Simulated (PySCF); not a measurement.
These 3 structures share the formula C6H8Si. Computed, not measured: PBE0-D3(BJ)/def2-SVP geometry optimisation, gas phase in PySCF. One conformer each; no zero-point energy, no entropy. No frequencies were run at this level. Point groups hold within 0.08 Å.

Problem. Rank from lowest to highest electronic energy at this level (kJ/mol).
A. Si(CCH)2Me2 (`C#C[Si](C)(C)C#C`)
B. `[SiH3]c1ccccc1` (phenylsilane)
C. `C1[SiH](C#C)CC=C1`

Solution. B (0.0), C (183.6), A (273.1).

| SMILES | E (Eh) | E rel (kJ/mol) | dipole (D) | point group | A, B, C (MHz) |
| --- | --- | --- | --- | --- | --- |
| [SiH3]c1ccccc1 | -522.29014 | 0.0 | 0.93 | Cs | 5354, 1491, 1182 |
| C#C[SiH]1CC=CC1 | -522.22022 | 183.6 | 0.36 | Cs | 4331, 1498, 1334 |
| C#C[Si](C)(C)C#C | -522.18611 | 273.1 | 0.45 | – | 2313, 1642, 1380 |

Timing: 3 timed runs behind this (PBE0-D3(BJ)/def2-SVP geometry optimisation; inputs of 15 atoms) took 54 s to 2.2 min of wall time each, on one thread of AMD EPYC (where recorded). Some hosts were shared with other jobs, which can slow a run.
